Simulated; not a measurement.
Task: The mean radii <r> (bohr) of the occupied orbitals of an atom or ion are listed with their occupations. Calculated with a radial shooting solver on a logarithmic mesh with Libxc functionals: scalar-relativistic Kohn-Sham, SCAN, spin-polarised, spherical densities, finite nucleus; meta-GGA in the generalised Kohn-Sham scheme; Fermi nuclear charge, rms radius of each element as measured or else 0.836 A^(1/3) + 0.57 fm.

orbital  occ.      <r>
1s up       1  0.01365
1s down     1  0.01365
2s up       1  0.05717
2s down     1  0.05717
2p up       3  0.05323
2p down     3  0.05323
3s up       1   0.1450
3s down     1   0.1450
3p up       3   0.1481
3p down     3   0.1480
3d up       5   0.1339
3d down     5   0.1338
4s up       1   0.2845

Name the element and its charge. Open shells, if any, are filled with parallel spins first.

Result: Z = 92, uranium, charge +63: U63+ in [Ar] 3d10 4s1. The 1s radius gives Z: for a bare nucleus <r> = (2 gamma + 1)/(2Z) with gamma = sqrt(1 - (Z/c)^2), 0.01349 bohr for Z = 92, and screening makes it slightly larger (0.01365 here). The occupations add up to 29, and the charge is Z minus that.

The run behind this took 0.45 s on one thread (processor not recorded).
